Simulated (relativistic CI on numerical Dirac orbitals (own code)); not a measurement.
# Calculated levels, Hs XVII

Calculated at this level of theory: Dirac-Coulomb-Breit CI, KLI orbitals optimised for each configuration, a model potential for QED, unscaled Slater integrals (own radial code, finite nucleus).

Configuration list (outside the closed core [Xe] 4f14 5d10): 5f⁶6s²6p⁶, 5f⁸6s²6p⁴, 5f⁸6p⁶, 5f⁷6s6p⁶, 5f⁸6s6p⁵, 5f⁵6s²6p⁶7s, 5f⁴6s²6p⁶7s², 5f⁵6s²6p⁶8s. Levels of other configurations are missing.

| No. | Configuration | Term | J | E (cm⁻¹) | % | Landé g | jj configuration (%) |
| --- | --- | --- | --- | --- | --- | --- | --- |
| 1 | 5f⁸(5G)6p⁴(3P) | ⁷H | 8 | 0.0 | 37 | 1.367 | 5f7/2^2 6p3/2^2 (56) |
| 2 | 5f⁸(5D)6p⁴(3P) | ⁷F | 6 | 7217.4 | 30 | 1.351 | 5f7/2^2 6p3/2^2 (69) |
| 3 | 5f⁸(5G)6p⁴(3P) | ⁷G | 7 | 10076.9 | 34 | 1.360 | 5f7/2^2 6p3/2^2 (64) |
| 4 | 5f⁸(7F)6p⁴(1D) | ⁷F | 6 | 14203.0 | 27 | 1.383 | 5f7/2^2 6p3/2^2 (59) |
| 5 | 5f⁸(5D)6p⁴(3P) | ⁵D | 4 | 16360.9 | 24 | 1.363 | 5f7/2^2 6p3/2^2 (75) |
| 6 | 5f⁸6s²6p⁴ | ⁵F | 5 | 19379.2 | 24 | 1.396 | 5f7/2^2 6p3/2^2 (64) |
| 7 | 5f⁸6s²6p⁴ | ³D | 3 | 23044.1 | 17 | 1.422 | 5f7/2^2 6p3/2^2 (72) |
| 8 | 5f⁸(7F)6p⁴(3P) | ⁵F | 5 | 24044.8 | 25 | 1.351 | 5f7/2^2 6p3/2^2 (61) |
| 9 | 5f⁸(7F)6p⁴(3P) | ⁹G | 7 | 26120.4 | 32 | 1.374 | 5f5/2^5 5f7/2^3 6p3/2^2 (62) |
| 10 | 5f⁸(3P)6p⁴(3P) | ⁵D | 4 | 26345.3 | 16 | 1.395 | 5f7/2^2 6p3/2^2 (64) |
| 11 | 5f⁸6s²6p⁴ | ³P | 2 | 29195.4 | 14 | 1.605 | 5f7/2^2 6p3/2^2 (66) |
| 12 | 5f⁸(5G)6p⁴(3P) | ³F | 4 | 33666.5 | 15 | 1.257 | 5f7/2^2 6p3/2^2 (73) |
| 13 | 5f⁸(5D)6p⁴(3P) | ⁷D | 3 | 34443.8 | 14 | 1.575 | 5f7/2^2 6p3/2^2 (46) |
| 14 | 5f⁸(5D)6p⁴(3P) | ⁷F | 5 | 36167.1 | 20 | 1.351 | 5f5/2^5 5f7/2^3 6p3/2^2 (70) |
| 15 | 5f⁸(3F)6p⁴(3P) | ³D | 2 | 37847.2 | 14 | 1.259 | 5f7/2^2 6p3/2^2 (80) |
| 16 | 5f⁸(7F)6p⁴(3P) | ⁹F | 6 | 38511.0 | 18 | 1.314 | 5f5/2^5 5f7/2^3 6p3/2^2 (46) |
| 17 | 5f⁸(5D)6p⁴(3P) | ⁵P | 1 | 39486.7 | 22 | 1.987 | 5f7/2^2 6p3/2^2 (60) |
| 18 | 5f⁸(7F)6p⁴(3P) | ⁹G | 8 | 41162.7 | 18 | 1.202 | 5f5/2^5 5f7/2^3 6p3/2^2 (41) |
| 19 | 5f⁸(5D)6p⁴(3P) | ⁷D | 2 | 42296.0 | 14 | 1.815 | 5f5/2^5 5f7/2^3 6p3/2^2 (39) |
| 20 | 5f⁸(5D)6p⁴(1S) | ⁵D | 4 | 43206.3 | 19 | 1.413 | 5f5/2^5 5f7/2^3 6p3/2^2 (49) |
| 21 | 5f⁸6s²6p⁴ | ⁵F | 3 | 45080.9 | 15 | 1.306 | 5f5/2^5 5f7/2^3 6p3/2^2 (75) |
| 22 | 5f⁸(7F)6p⁴(3P) | ⁷F | 5 | 45309.8 | 19 | 1.376 | 5f5/2^5 5f7/2^3 6p3/2^2 (50) |
| 23 | 5f⁸(5G)6p⁴(1S) | ⁵G | 6 | 45787.8 | 20 | 1.286 | 5f7/2^2 6p3/2^2 (55) |
| 24 | 5f⁸(3D)6p⁴(3P) | ³P | 0 | 47562.9 | 38 |  | 5f7/2^2 6p3/2^2 (74) |
| 25 | 5f⁸(7F)6p⁴(3P) | ⁷G | 7 | 47928.6 | 17 | 1.186 | 5f5/2^5 5f7/2^3 6p3/2^2 (63) |
| 26 | 5f⁸(7F)6p⁴(3P) | ⁵G | 4 | 48624.2 | 12 | 1.308 | 5f5/2^5 5f7/2^3 6p3/2^2 (48) |
| 27 | 5f⁸(7F)6p⁴(3P) | ⁷F | 6 | 48974.8 | 22 | 1.207 | 5f5/2^5 5f7/2^3 6p3/2^2 (62) |
| 28 | 5f⁸6s²6p⁴ | ³F | 2 | 50328.5 | 13 | 1.240 | 5f5/2^5 5f7/2^3 6p3/2^2 (69) |
| 29 | 5f⁸(3K)6p⁴(3P) | ⁵I | 5 | 52691.7 | 11 | 1.110 | 5f5/2^5 5f7/2^3 6p3/2^2 (64) |
| 30 | 5f⁸(3G)6p⁴(3P) | ⁵H | 6 | 53286.7 | 12 | 1.228 | 5f5/2^5 5f7/2^3 6p3/2^2 (65) |

Energies count from the lowest computed level. Percentages are summed over parent terms; the parents shown are those of the largest component, closed shells are left out there. Filled j subshells are mostly left out of the jj labels.

The mean weight of the leading LS term, summed over parents, in these 30 levels is 20 %, and that of the leading jj configuration (from the same eigenvectors) 61 %, so jj coupling describes them better and the LS labels are nominal.

At this charge energies of transitions that change n are usually good to better than 1 %, and those within a shell (Δn = 0) to a few per cent. Terms inside the open d or f shell come out 10 to 20 % too wide with unscaled integrals. The computed lowest level isn't the tabulated ground level, which NIST ASD gives as 5f6 7F0.

LS names give the leading component of a level, which can be under half, so a name can repeat, a term be missing and a line seem to break the LS rules.

Time and hardware: the run behind this took 23 s of wall time on one thread (processor not recorded).
